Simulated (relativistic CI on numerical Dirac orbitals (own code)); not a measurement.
## Level scheme of At²⁷⁺

Calculated at this level of theory: Dirac-Coulomb-Breit CI, separate exchange-only KLI orbitals for each configuration, model QED, unscaled Slater integrals (own radial code, finite nucleus).

Configurations in the expansion (outside the closed core [Ar] 3d10): 4s2.4p6.4d10.4f12, 4s2.4p6.4d10.4f11.5s, 4s2.4p6.4d10.4f10.5s2, 4s2.4p6.4d9.4f13, 4s2.4p6.4d10.4f11.5p, 4s2.4p6.4d10.4f10.5s.5p, 4s2.4p6.4d8.4f14, 4s2.4p6.4d10.4f10.5p2, 4s2.4p6.4d10.4f11.5d, 4s2.4p6.4d10.4f10.5s.5d, 4s2.4p5.4d10.4f13, 4s2.4p6.4d9.4f11.5s2, 4s2.4p6.4d9.4f12.5s, 4s2.4p6.4d10.4f11.5f, 4s2.4p6.4d10.4f11.6s, 4s2.4p6.4d9.4f12.5p, 4s2.4p6.4d10.4f11.6p, 4s.4p6.4d10.4f13, 4s2.4p6.4d10.4f11.5g, 4s2.4p6.4d8.4f13.5s, 4s2.4p4.4d10.4f14, 4s2.4p6.4d10.4f11.6d, 4s2.4p6.4d10.4f11.7s, 4s2.4p6.4d10.4f11.6g, 4s2.4p5.4d9.4f14, 4s2.4p5.4d10.4f12.5s, 4p6.4d10.4f14, 4s.4p6.4d10.4f11.5s2, 4s.4p6.4d9.4f14, 4s.4p6.4d9.4f13.5s, 4s.4p6.4d10.4f12.5s, 4s2.4p4.4d10.4f13.5s, 4s.4p5.4d10.4f14, 4s.4p6.4d10.4f12.6s, 4s.4p6.4d10.4f12.7s. Levels of other configurations are missing.

The lowest level is 4s2.4p6.4d10.4f12 3H_6, with 97 % of that term; Hund's rules for 4s2.4p6.4d10.4f12 give 3H with J = 6, in agreement.

```csv
No.,Configuration,Term,J,E (eV),%,Landé g
1,4s2.4p6.4d10.4f12,3H,6,0.000,97,1.158
2,4s2.4p6.4d10.4f12,3F,4,1.387,60,1.137
3,4s2.4p6.4d10.4f12,1D,2,5.675,49,0.948
4,4s2.4p6.4d10.4f12,3H,5,6.338,100,1.029
5,4s2.4p6.4d10.4f12,3F,4,7.803,35,1.017
6,4s2.4p6.4d10.4f12,3F,3,8.258,100,1.079
7,4s2.4p6.4d10.4f12,3P,2,12.400,55,1.129
8,4s2.4p6.4d10.4f12,3P,0,12.680,77,
9,4s2.4p6.4d10.4f12,3H,4,13.866,62,0.884
10,4s2.4p6.4d10.4f12,1I,6,14.244,97,1.001
11,4s2.4p6.4d10.4f12,3P,1,15.397,100,1.497
12,4s2.4p6.4d10.4f12,1D,2,18.547,49,1.078
13,4s2.4p6.4d10.4f12,1S,0,29.002,77,
14,4f11(4I°).5s,5I°,8,98.201,90,1.234
15,4f11(4I°).5s,3I°,7,100.061,51,1.136
16,4f11(4F°).5s,5F°,5,102.420,42,1.249
17,4f11(2H°).5s,3H°,6,103.285,50,1.184
18,4f11(2G°).5s,3G°,4,103.374,23,1.020
19,4f11(2H°).5s,3H°,5,104.197,29,1.027
20,4f11(2P°).5s,3P°,2,104.635,37,1.521
21,4f11(4I°).5s,5I°,7,104.999,59,1.154
22,4f11(2D°).5s,3D°,1,105.321,39,0.880
23,4f11(4I°).5s,5I°,6,105.543,50,1.065
24,4f11(2D°).5s,3D°,3,107.972,45,1.282
25,4f11(4F°).5s,5F°,4,108.037,36,0.985
26,4f11(4F°).5s,5F°,5,108.352,32,1.113
27,4f11(4F°).5s,5F°,2,108.464,37,1.096
28,4f11(4G°).5s,5G°,6,109.100,47,1.186
29,4f11(4F°).5s,5F°,4,109.317,37,1.199
30,4f11(4G°).5s,5G°,5,109.757,30,1.060
31,4f11(4S°).5s,5S°,2,110.115,39,1.357
32,4f11(4F°).5s,3F°,3,110.193,38,1.062
33,4s2.4p6.4d10.4f11.5s,3F°,4,110.442,26,1.155
34,4f11(2G°).5s,3G°,3,110.612,29,0.970
35,4f11(4S°).5s,3S°,1,110.690,43,1.053
36,4f11(2K°).5s,3K°,8,110.797,78,1.119
37,4f11(4G°).5s,5G°,5,111.298,38,1.194
38,4f11(2K°).5s,3K°,7,111.436,48,1.005
39,4f11(4G°).5s,3G°,4,112.550,32,1.137
40,4f11(2P°).5s,3P°,0,112.931,83,
41,4f11(2D°).5s,3D°,3,112.969,43,1.293
42,4f11(2H°).5s,3H°,6,113.416,43,1.110
43,4f11(2P°).5s,3P°,1,113.468,54,1.355
44,4f11(2D°).5s,1D°,2,113.555,25,0.965
45,4f11(2H°).5s,3H°,5,113.936,30,1.031
46,4f11(2K°).5s,3K°,6,114.088,52,0.935
47,4f11(2I°).5s,3I°,7,114.224,51,1.072
48,4f11(4G°).5s,5G°,2,114.656,38,0.827
49,4f11(4D°).5s,5D°,4,114.747,46,1.206
50,4f11(2G°).5s,3G°,4,114.837,40,1.060
51,4f11(2D°).5s,3D°,1,114.887,42,0.787
52,4f11(4F°).5s,5F°,2,114.940,23,1.058
53,4f11(4I°).5s,3I°,5,115.332,46,1.042
54,4f11(2H°).5s,3H°,6,115.545,39,1.083
55,4f11(4G°).5s,3G°,3,115.562,26,1.030
56,4f11(2I°).5s,3I°,5,115.634,54,0.943
57,4f11(2L°).5s,3L°,9,115.781,100,1.107
58,4f11(4D°).5s,3D°,3,116.432,55,1.219
59,4f11(2L°).5s,3L°,8,116.462,56,1.005
60,4f11(4G°).5s,5G°,3,117.439,35,1.056
61,4f11(4G°).5s,3G°,4,118.105,51,1.057
62,4f11(2D°).5s,3D°,2,118.207,33,0.932
63,4f11(4G°).5s,3G°,3,118.722,45,1.000
64,4f11(2H°).5s,3H°,4,118.756,78,0.846
65,4f11(4D°).5s,5D°,1,118.856,31,0.995
66,4f11(2P°).5s,3P°,2,118.957,30,1.281
67,4f11(2H°).5s,3H°,5,119.101,44,1.047
68,4f11(2I°).5s,3I°,7,119.584,49,1.072
69,4f11(2K°).5s,3K°,6,119.745,35,0.957
70,4f11(2D°).5s,3D°,2,121.316,27,1.185
```

Energies count from the lowest computed level; ° marks odd parity. Percentages are summed over parent terms; the parents shown are those of the largest component, closed shells are left out there.

The mean weight of the leading LS term, summed over parents, in these 70 levels is 49 %, and that of the leading jj configuration (from the same eigenvectors) 82 %, so jj coupling describes them better and the LS labels are nominal.

At this charge transitions that keep the count of f electrons are usually good to a few per cent. Terms inside the open d or f shell come out 10 to 20 % too wide with unscaled integrals. Levels that differ in their count of f electrons can be misplaced by several ten thousand cm⁻¹, since the correlation energy of f electrons is missing or only estimated; rates across such gaps can be off by orders of magnitude.

LS names give the leading component of a level, which can be under half, so a name can repeat, a term be missing and a line seem to break the LS rules.

Timing: the calculation behind this took 17 s of wall time on one thread (processor not recorded).
